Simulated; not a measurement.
[M(CN)4] with several metals: PBE0-D4/def2-TZVPD single points on relaxed structures, gas phase. Core potentials for Ag, no spin–orbit coupling. Singlets are spin-restricted. Names give formal oxidation states. A dash marks a value that wasn't run or was left out as unsound. The structures are stationary points that may keep the symmetry of their start. Remarks come from the PBE and PBE0 runs and from stability tests at other levels; not every state was tested. A HOMO above zero means that the electron is unbound at that level and held by the basis, or that self-interaction error raises the level; the energy of removing that electron tells which. HOMO above LUMO (over both spins in singlets and doublets, within one spin in higher multiplets; at PBE or PBE0), or a gap under 0.15 eV within one spin, warns that the state may not be the lowest or that an electron is smeared out.

```
               species  atoms    state             geometry  HOMO (eV)  vertical IE (eV)  lowest of the spins relaxed  point group (within 0.1 Å)                                                         remarks
  [Cu(CN)4]- (CuC4N4⁻)      9  singlet  r2SCAN-D4/def2-SVPD      -5.80              7.51  singlet, of singlet/triplet                         D4h  gap within one spin near zero at PBE or PBE0 (neutral doublet)
[Ag(CN)4]3- (AgC4N4³⁻)      9  singlet  r2SCAN-D4/def2-SVPD       4.42                 –                            –                           –                                  HOMO above zero at PBE or PBE0
[Ni(CN)4]2- (NiC4N4²⁻)      9  singlet     PBE-D4/def2-SVPD       0.23              0.79                            –                         D4h       HOMO above zero at PBE or PBE0, HOMO above zero (triplet)
```

Wall-clock times with 9 atoms in the input, where recorded: PBE-D4/def2-SVPD relaxation, 8.5 s; PBE0-D4/def2-TZVPD single point (7 runs), 9 s to 5.1 min each; r2SCAN-D4/def2-SVPD relaxation (2 runs), 8 to 30 s each. They ran on 4 threads of various Arm Neoverse and Intel Xeon processors. Launch command of the longest: `dft run in.yaml --threads 4 --pin off --events-out ev --progress --plain --max-ram 4787MiB`. Each time covers all that its run computed. The hosts were shared, and the program was a development build.
